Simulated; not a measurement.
Frontier orbitals of `[F][Ga]1[NH]C[O]1`.

Total charge 0; spin multiplicity 1. Correlated methods include outer-core shells of Ga, which these sets cover unevenly. Scalar relativity is left out up to krypton. The structure was optimised at the PBE0-D4/def2-TZVP level. Basis def2-TZVPP, the Gaussian-basis code of the program.

Orbital energies of one run (eV). Highest occupied ones, from the top: -10.03, -10.93, -11.95, -13.12, -14.47, -14.77, -15.19, -16.26, -16.47, -17.74, -20.99, -25.51, -26.18, -26.50. Empty: 0.93, 1.91, 2.90, 3.49, 4.68, 5.45.

(1) Which functional gave them?
A. LC-ωPBE
B. r2SCAN0
C. ωB97M-V
D. BHLYP

Results:

(1) A. HOMO energies: LC-ωPBE -10.03, BHLYP -8.57, ωB97M-V -9.60, r2SCAN0 -7.45 eV.

LC-ωPBE has ω = 0.4 bohr⁻¹.

Wall-clock times of runs on this molecule (8 atoms): LC-wPBE/def2-TZVPP single point, 1.9 s; PBE0-D4/def2-TZVP vibrational analysis, 88 s. They ran on 4 threads of AMD EPYC 7B13. The hosts were shared, and the program was a development build.
